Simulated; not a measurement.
`[SiH3]CS` + `OB(Cl)CF` → `FCB(Cl)O[SiH3]` + CH₃SH  (ligand exchange at the Si–C bond)

Isolated molecules relaxed with PBE0-D4/def2-TZVP; ΔE leaves out vibrations. CBS: MP2 limit from def2 TZ/QZ plus the TZ coupled-cluster correction, frozen cores. This one scheme is used for every species. Functionals use def2-TZVPP. B3LYP here is the variant with VWN-RPA as its local correlation; programs differ in this. Each species was taken in one conformer, which may not be the lowest.

```
             level  ΔE (kJ/mol)  difference from CCSD(T)/CBS
            PBE-D4        -89.1                         15.3
          B3LYP-D4       -107.0                         -2.6
           ωB97M-V       -101.8                          2.6
            B2PLYP       -108.0                         -3.6
               PBE        -89.3                         15.1
            r2SCAN       -101.5                          2.9
              PBE0        -94.6                          9.8
             B3LYP       -107.6                         -3.2
    MP2/def2-TZVPP       -104.7                         -0.3
SCS-MP2/def2-TZVPP       -109.5                         -5.1
CCSD(T)/def2-TZVPP       -103.6                          0.8
     HF/def2-QZVPP       -128.6                        -24.2
    MP2/def2-QZVPP       -105.7                         -1.3
      HF/CBS(def2)       -128.8                        -24.4
     MP2/CBS(def2)       -105.5                         -1.1
    CCSD/CBS(def2)       -107.4                         -3.0
       CCSD(T)/CBS       -104.4                            0
```

Largest T1 diagnostic among the species: 0.012.

From PBE to PBE0 (25 % exact exchange), in def2-TZVPP and without D4, ΔE moves by −5.2 kJ/mol. In def2-TZVPP, CCSD(T) changes the Hartree–Fock value by +23.4 kJ/mol (the triples alone add +3.1 kJ/mol) and MP2 changes it by +22.3 kJ/mol.

CCSD(T)/CBS has its own doubt, a few kJ/mol and more with outer-core shells, so smaller differences from it don't rank the levels.

Wall times of runs on species here (6 to 11 atoms): PBE-D4/def2-TZVPP single point (4 runs), 0.4 to 3 s each on 2 to 4 threads; B3LYP-D4/def2-TZVPP single point (4 runs), 0.5 to 5.5 s each on 2 to 4 threads; wB97M-V/def2-TZVPP single point (4 runs), 1.1 to 13 s each on 2 to 4 threads; CCSD(T)/def2-QZVPP single point, 14 s on 4 threads; PBE0-D4/def2-TZVP relaxation (4 runs), 2.7 to 34 s each on 2 to 4 threads; PBE0-D4/def2-TZVP vibrational analysis (3 runs), 7.5 s to 2 min each on 2 to 4 threads. They ran on various Arm Neoverse and Intel Xeon processors. The hosts were shared, and the program was a development build.
